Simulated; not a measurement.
```yaml
crystal:
  periodic: [false, false, false]
  atoms:
    - {symbol: h, position_ang: [0.000165, -0.000031, -0.000030]}
    - {symbol: Cl, position_ang: [-0.190367, -2.141612, 0.176250]}
    - {symbol: Cl, position_ang: [0.190202, 2.141653, -0.176230]}
basis:
  gaussian: {orbitals: aug-cc-pVDZ}
total_charge: -1
hamiltonian: {xc: {name: PBE0}}
scf: {lower_state_search: off}
output: {forces: true}
```

```sh
$ dft run in.yaml --threads 4 --pin off --events-out ev --progress --plain --max-ram 3916MiB
```

Question: Predict how the program answers.

Answer: The input was rejected before any iteration. An element symbol is wrong.
```
Error: YAML parse error: error: line 4 column 16: `h` is not an element symbol (H … Og, case-exact)
 --> <input>:4:16
2 |   periodic: [false, false, false]
3 |   atoms:
4 |     - {symbol: h, position_ang: [0.000165, -0.000031, -0.000030]}
5 |     - {symbol: Cl, position_ang: [-0.190367, -2.141612, 0.176250]}
6 |     - {symbol: Cl, position_ang: [0.190202, 2.141653, -0.176230]}
```

Time and hardware: the run behind this (3 atoms in its input) lasted 0.05 s of wall time on 4 threads of Intel Xeon Platinum 8259CL. The host was shared, and the program was a development build.
